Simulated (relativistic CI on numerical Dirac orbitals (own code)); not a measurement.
## Radial parameters of Hs83+

Computed by Dirac-Coulomb-Breit CI, KLI orbitals optimised for each configuration, model QED, unscaled Slater integrals (own radial code, finite nucleus).

Slater integrals F^k, G^k are unscaled and averaged over j, outside the closed core [Ne]; ζ comes from projecting the Hamiltonian with its Breit term on Σ l·s of the shell.

- 3s2 3p6 3d7: F^2(3d,3d) = 945940, F^4(3d,3d) = 610500, ζ(3d) = 1.3279e+06 cm⁻¹; <r>(3d) = 0.1076, <r^2>(3d) = 0.01344 (bohr units).
- 3s2 3p5 3d8: ζ(3p) = 1.2146e+07, F^2(3d,3d) = 945310, F^4(3d,3d) = 610070, F^2(3p,3d) = 831490, G^1(3p,3d) = 892220, G^3(3p,3d) = 590050, ζ(3d) = 1.3222e+06 cm⁻¹; <r>(3p) = 0.116, <r^2>(3p) = 0.01581, <r>(3d) = 0.1077, <r^2>(3d) = 0.01345 (bohr units).
- 3s2 3p4 3d9: F^2(3p,3p) = 811500, ζ(3p) = 1.2148e+07, F^2(3p,3d) = 831220, G^1(3p,3d) = 892290, G^3(3p,3d) = 589980, ζ(3d) = 1.3165e+06 cm⁻¹; <r>(3p) = 0.116, <r^2>(3p) = 0.01582, <r>(3d) = 0.1078, <r^2>(3d) = 0.01347 (bohr units).

(1) Give the Racah parameters of the d shell in 3s2 3p6 3d7.

Averages of the first 10 configurations, taken without configuration mixing, which lowers the lowest level and can move excited configurations by several eV; other configurations of the list can lie among them:

| Configuration | Parity | States | Average energy above the lowest level (eV) |
| --- | --- | --- | --- |
| 3s2 3p6 3d7 | even | 120 | 514.2 |
| 3s2 3p5 3d8 | odd | 270 | 2111.6 |
| 3s2 3p4 3d9 | even | 150 | 3722.6 |
| 3s 3p6 3d8 | even | 90 | 4058.4 |
| 3p6 3d9 | even | 10 | 7621.2 |
| 3s 3p5 3d9 | odd | 120 | 5652.9 |
| 3s2 3p6 3d6 4s | even | 420 | 4632.2 |
| 3s2 3p6 3d6 4p | odd | 1260 | 5375.8 |
| 3s2 3p4 3d8 4s | even | 1350 | 7813.7 |
| 3s2 3p6 3d6 4d | even | 2100 | 5994.7 |

Results:

(1) B = F²/49 − 5F⁴/441 = 12383 cm⁻¹ and C = 35F⁴/441 = 48453 cm⁻¹.

The calculation behind this took 1.8 s (wall time) on one thread (processor not recorded).
